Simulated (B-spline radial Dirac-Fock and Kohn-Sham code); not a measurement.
**Kohn-Sham estimates against Dirac-Fock for the levels of Pu³²⁺**

System: the Pu³²⁺ ion, configuration [Kr] 4d10 4f14 5s2.

The density-functional columns are spherical, spin-unpolarised Dirac-Kohn-Sham results without Breit or QED terms: −ε is minus the orbital energy of the initial state and ΔSCF the difference of two total energies. The reference in the last column comes from Dirac-Fock (average of configuration) total-energy differences with a finite nucleus, the Breit interaction including its frequency dependence, and self-energy and vacuum-polarisation corrections. All numbers are from a radial B-spline solver, in eV; a selection of levels is shown. For the 1s level of heavy atoms much of the gap between ΔSCF and the reference is the Breit and QED part, -793.6 eV here; for other levels the error of the functional can be larger.

```
level    LDA −ε  LDA ΔSCF  Dirac-Fock
    K  122762.9  123578.9    122786.3
   L1   23899.4   24070.5     24100.0
   L2   23134.0   23354.2     23256.3
   L3   18873.6   19045.7     19042.0
   M1    6767.4    6829.6      6899.2
   M2    6412.2    6478.9      6517.5
   M3    5421.6    5480.3      5529.2
   M4    4852.0    4920.2      4935.2
   M5    4652.6    4718.2      4739.1
   N1    2408.2    2442.0      2486.8
   N2    2245.3    2279.4      2311.5
   N3    1977.8    2009.2      2043.1
   N4    1716.2    1748.0      1767.0
   N5    1666.3    1697.5      1717.2
   N6    1322.7    1355.3      1354.7
   N7    1309.0    1341.2      1341.7
   O1    1159.3    1178.6      1165.6
```

For the outermost level NIST gives 1180 ± 60 eV (theoretical); the differences from it are LDA −ε -20.71, LDA ΔSCF -1.41, Dirac-Fock -14.45 eV.

Values without a named source are computed, but for edge energies of neutral atoms, which are taken from tables.
